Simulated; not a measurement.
All-electron atom: Po1.5+ in [Hg] 6p(up 2.25, down 0.25) (fractional occupations, a model configuration).

All-electron calculation, scalar-relativistic Kohn-Sham, PBE, spin-polarised, spherical densities, finite nucleus; Fermi nuclear charge, rms radius 5.5628 fm. Program: a radial shooting solver on a logarithmic mesh with Libxc functionals.

Energy parts (eV):
part                       energy
total                  -603680.71
kinetic                 686645.55
electron-nucleus      -1509252.15
Hartree                 229874.10
exchange-correlation    -10948.20

Orbitals (lengths in bohr, moments of r in powers of bohr; <r^-3> diverges for s and p1/2; r(max) is where P^2 peaks; r(90%) holds 90 % of the orbital's charge):
| orbital | occ. | eigenvalue (eV) | r(max) | <r^2> | r(90%) | <r^-3> |
|---|---|---|---|---|---|---|
| 1s up | 1 | -93223.97 | 0.009481 | 0.0003356 | 0.0285 | - |
| 1s down | 1 | -93223.93 | 0.009481 | 0.0003356 | 0.0285 | - |
| 2s up | 1 | -16837.85 | 0.05526 | 0.005075 | 0.102 | - |
| 2s down | 1 | -16837.84 | 0.05526 | 0.005075 | 0.102 | - |
| 2p up | 3 | -14370.96 | 0.04622 | 0.004359 | 0.0974 | 32570 |
| 2p down | 3 | -14370.94 | 0.04622 | 0.004359 | 0.0974 | 32570 |
| 3s up | 1 | -4096.798 | 0.1559 | 0.03258 | 0.248 | - |
| 3s down | 1 | -4096.777 | 0.1559 | 0.03258 | 0.248 | - |
| 3p up | 3 | -3394.081 | 0.1565 | 0.03395 | 0.256 | 7625 |
| 3p down | 3 | -3394.057 | 0.1565 | 0.03395 | 0.256 | 7625 |
| 3d up | 5 | -2697.568 | 0.1275 | 0.02815 | 0.240 | 911.3 |
| 3d down | 5 | -2697.547 | 0.1275 | 0.02815 | 0.240 | 911.3 |
| 4s up | 1 | -962.9657 | 0.3496 | 0.1545 | 0.530 | - |
| 4s down | 1 | -962.9304 | 0.3496 | 0.1545 | 0.530 | - |
| 4p up | 3 | -732.6531 | 0.3697 | 0.1775 | 0.572 | 1901 |
| 4p down | 3 | -732.6153 | 0.3697 | 0.1775 | 0.572 | 1901 |
| 4d up | 5 | -472.2814 | 0.3748 | 0.1979 | 0.616 | 202.3 |
| 4d down | 5 | -472.2387 | 0.3748 | 0.1979 | 0.615 | 202.3 |
| 4f up | 7 | -186.4740 | 0.3346 | 0.2190 | 0.677 | 42.12 |
| 4f down | 7 | -186.4254 | 0.3346 | 0.2190 | 0.677 | 42.12 |
| 5s up | 1 | -185.0614 | 0.7531 | 0.7335 | 1.15 | - |
| 5s down | 1 | -184.9577 | 0.7532 | 0.7334 | 1.15 | - |
| 5p up | 3 | -119.5059 | 0.8394 | 0.9548 | 1.32 | 374.7 |
| 5p down | 3 | -119.4011 | 0.8396 | 0.9532 | 1.32 | 374.8 |
| 5d up | 5 | -46.5600 | 0.9974 | 1.587 | 1.75 | 27.46 |
| 5d down | 5 | -46.2796 | 0.9966 | 1.564 | 1.74 | 27.75 |
| 6s up | 1 | -29.9147 | 1.778 | 4.489 | 2.88 | - |
| 6s down | 1 | -28.5848 | 1.759 | 4.432 | 2.87 | - |
| 6p up | 2.25 | -17.6215 | 2.208 | 7.245 | 3.69 | 41.01 |
| 6p down | 0.25 | -16.0989 | 2.195 | 7.391 | 3.75 | 41.15 |

The highest occupied level is 6p down at -16.099 eV. The density falls to 0.001 e/bohr^3 at r = 4.17 bohr. The electron density at the nucleus is 3.488e+06 e/bohr^3 (large components only). Summed over all electrons, <r^2> = 57.02 bohr^2, which gives a Langevin (diamagnetic) susceptibility term of -45.2 x 10^-6 cm^3/mol. The spin density at the nucleus is -14.61 e/bohr^3 (1s -0.86, 2s 0.30, 3s 0.30, 4s 0.13, 5s 0.76, 6s -15.24).

Run time: the calculation behind this took 0.35 s of wall time on one thread (processor not recorded).
